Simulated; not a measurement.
All-electron atom: Nd V in [Xe] 4f2 (the NIST ground configuration). Method: scalar-relativistic Kohn-Sham, LDA (Slater exchange, Perdew-Zunger correlation), spin-unpolarised, spherical densities, finite nucleus; Fermi nuclear charge, rms radius 4.9123 fm; computed with a radial shooting solver on a logarithmic mesh with Libxc functionals.

Local quantities along the radius. ELF = 1/(1 + alpha^2) is the electron localisation function; alpha = (tau - tau_W)/tau_unif compares the Pauli kinetic energy density with that of the uniform gas; r v_xc is r times the local exchange-correlation potential (hartree bohr); s = |grad rho|/(2 (3 pi^2)^(1/3) rho^(4/3)) is the reduced gradient. tau is taken from the large components.

r (bohr)	ELF	alpha	r v_xc	s
0.0008358	0.999	0.02399	-0.05311	0.9039
0.0009576	0.999	0.02397	-0.06001	0.8402
0.001106	0.999	0.02407	-0.06823	0.7816
0.001267	0.999	0.02432	-0.07697	0.7338
0.001452	0.999	0.02472	-0.08674	0.6925
0.001663	0.999	0.02530	-0.09764	0.6572
0.001921	0.999	0.02614	-0.1105	0.6257
0.0022	0.999	0.02719	-0.1241	0.6009
0.002521	0.999	0.02855	-0.1391	0.5806
0.002888	0.999	0.03028	-0.1556	0.5645
0.003336	0.999	0.03262	-0.1748	0.5516
0.003821	0.999	0.03546	-0.1946	0.5434
0.004378	0.998	0.03910	-0.2161	0.5387
0.005016	0.998	0.04378	-0.2392	0.5376
0.005793	0.997	0.05030	-0.2652	0.5404
0.006637	0.997	0.05852	-0.2911	0.5469
0.007604	0.995	0.06958	-0.3181	0.5572
0.008711	0.993	0.08476	-0.3457	0.5715
0.01006	0.989	0.1076	-0.3750	0.5913
0.01153	0.981	0.1388	-0.4021	0.6142
0.01321	0.967	0.1846	-0.4281	0.6408
0.01513	0.940	0.2531	-0.4521	0.6698
0.01747	0.883	0.3642	-0.4750	0.6995
0.02002	0.785	0.5226	-0.4939	0.7198
0.02293	0.641	0.7478	-0.5110	0.7215
0.02628	0.485	1.031	-0.5279	0.6898
0.03035	0.365	1.318	-0.5493	0.6079
0.03477	0.325	1.443	-0.5769	0.4937
0.03983	0.356	1.346	-0.6149	0.3790
0.04563	0.452	1.102	-0.6635	0.3031
0.0527	0.587	0.8383	-0.7225	0.2811
0.06038	0.692	0.6678	-0.7789	0.3057
0.06917	0.742	0.5892	-0.8287	0.3573
0.07925	0.733	0.6040	-0.8661	0.4209
0.09153	0.646	0.7405	-0.8898	0.4811
0.1049	0.498	1.004	-0.9015	0.4995
0.1201	0.367	1.313	-0.9161	0.4432
0.1376	0.339	1.396	-0.9507	0.3242
0.159	0.441	1.126	-1.017	0.2279
0.1821	0.602	0.8130	-1.093	0.2273
0.2086	0.720	0.6237	-1.156	0.2983
0.239	0.753	0.5725	-1.183	0.4121
0.2761	0.673	0.6967	-1.161	0.5562
0.3163	0.442	1.124	-1.102	0.6546
0.3624	0.230	1.831	-1.053	0.5649
0.4151	0.239	1.782	-1.069	0.2922
0.4794	0.489	1.022	-1.157	0.1717
0.5493	0.701	0.6524	-1.244	0.2461
0.6293	0.749	0.5796	-1.284	0.3813
0.721	0.678	0.6892	-1.264	0.5292
0.8327	0.490	1.020	-1.194	0.6578
0.954	0.318	1.464	-1.121	0.6726
1.093	0.295	1.547	-1.081	0.5648
1.252	0.444	1.120	-1.079	0.4921
1.446	0.664	0.7110	-1.078	0.5644
1.657	0.765	0.5540	-1.046	0.7523
1.898	0.762	0.5588	-0.9697	1.054
2.175	0.667	0.7073	-0.8524	1.528
2.511	0.447	1.113	-0.6978	2.374
2.877	0.194	2.037	-0.5411	3.820
3.297	0.048	4.438	-0.3908	6.595
3.777	0.007	11.68	-0.2601	12.37
4.362	0.001	41.03	-0.1522	26.73
4.997	0.000	172.8	-0.08140	62.08

On this mesh the ELF has minima near r = 0.035, 0.14, 0.36, 1.1 bohr, which separate the shells, and maxima near 0.00096 (1.00), 0.069 (0.74), 0.24 (0.75), 0.63 (0.75), 1.7 (0.77).

The calculation behind this took 0.11 s on one thread (processor not recorded).
